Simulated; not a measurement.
F$_{2}$Sn, charge +2, singlet, at a GFN2-xTB geometry of the parent state (such geometries of metal compounds can be far from the true shape) (a state made from the parent by changing its charge) (all electrons, no relativity).

Input for the program:
Input:
```yaml
crystal:
  periodic: [false, false, false]
  atoms:
    - {symbol: Sn, position_ang: [0.01449829, -0.00777246, 0.34340333]}
    - {symbol: F, position_ang: [0.74067978, 1.44200224, -0.95472046]}
    - {symbol: F, position_ang: [-0.82122585, -1.39882190, -0.95307583]}
basis:
  gaussian:
    orbitals: STO-3G
hamiltonian:
  xc: hf
total_charge: 2
```

Task: Estimate the total energy that the program with HF/STO-3G returns for this input.

Result: -6158.566503 Ha

Task: Give the number of basis functions at the level HF/STO-3G.

Result: 37
